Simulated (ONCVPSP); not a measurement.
# selenium (Se): what ONCVPSP 4.0.1 does with a changed input

Command:

```bash
oncvpsp.x < Se.dat > Se.out
```

Input:

```
# ATOM AND REFERENCE CONFIGURATION
# atsym  z   nc   nv     iexc    psfile
  Se 34.00    5    3  -109134      upf
#
#   n    l    f
    1    0    2.00
    2    0    2.00
    2    1    6.00
    3    0    2.00
    3    1    6.00
    3    2   10.00
    4    0    1.50
    4    1    4.50
#
# PSEUDOPOTENTIAL AND OPTIMIZATION
# lmax
    2
#
#   l,   rc,      ep,       ncon, nbas, qcut
    0    1.65    0.00    4    8    3.90
    1    1.65    0.00    4    5    4.80
    2    1.20    0.00    3    8   11.40
#
# LOCAL POTENTIAL
# lloc, lpopt,  rc(5),   dvloc0
    4    4    0.90    2.00
#
# VANDERBILT-KLEINMAN-BYLANDER PROJECTORs
# l, nproj, debl
    0    2    3.10
    1    2    1.40
    2    2    2.50
#
# MODEL CORE CHARGE
# icmod, fcfact, rcfact
    1    0.70    0.00
#
# LOG DERIVATIVE ANALYSIS
# epsh1, epsh2, depsh
   -3.00    5.00    0.02
#
# OUTPUT GRID
# rlmax, drl
    6.00    0.01
#
# TEST CONFIGURATIONS
# ncnf
    4
# nvcnf
#   n    l    f
    3
    3    2   10.00
    4    0    2.00
    4    1    4.00
#
    3
    3    2   10.00
    4    0    2.00
    4    1    3.00
#
    3
    3    2   10.00
    4    0    2.00
    4    1    2.00
#
    3
    3    2    9.00
    4    0    2.00
    4    1    5.00
#
```

This is an input that runs to its end, with one change: nbas of l = 1 set to 5. The unchanged file is no sound one. Note: no bound ghost flagged; GHOST(+) flagged for s at 102.3 eV.

Q: How does the run end?

A: The program refuses the input: "test_data: must have ncon+3 <= nbas <= ncon+5, l= 1".

```
ONCVPSP  (Optimized Norm-Conservinng Vanderbilt PSeudopotential)
scalar-relativistic version 4.0.1

test_data: must have ncon+3 <= nbas <= ncon+5, l=   1
 for nproj=2
ERROR: test_data found   1 ERROR; stopping
```
